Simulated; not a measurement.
C2H6Si2, SMILES `C=C[Si][SiH3]` (charge 0, multiplicity 3).

Z-matrix (Å, degrees):
```
Si
C 1 1.8345
C 2 1.3426 1 124.28
H 3 1.0859 2 121.57 1 179.99
H 3 1.0859 4 116.23 2 -179.99
H 2 1.0887 3 118.21 4 0.01
Si 1 2.3216 2 121.01 6 -179.58
H 7 1.4850 1 107.34 2 -178.15
H 7 1.4895 8 109.15 1 121.02
H 7 1.4896 8 109.21 9 118.24
```
Charge 0, spin multiplicity 3.

### Question
Both active orbitals are singly occupied by construction in this triplet. Give the CASSCF energy and the corrected energy for frozen-core SC-NEVPT2@CASSCF(2e,2o)/cc-pVTZ // PBE0-D3(BJ)/def2-TZVP.

### Answer

| Item | Result |
|---|---|
| CASSCF energy | -657.0528 Ha |
| corrected energy | -657.5843 Ha |
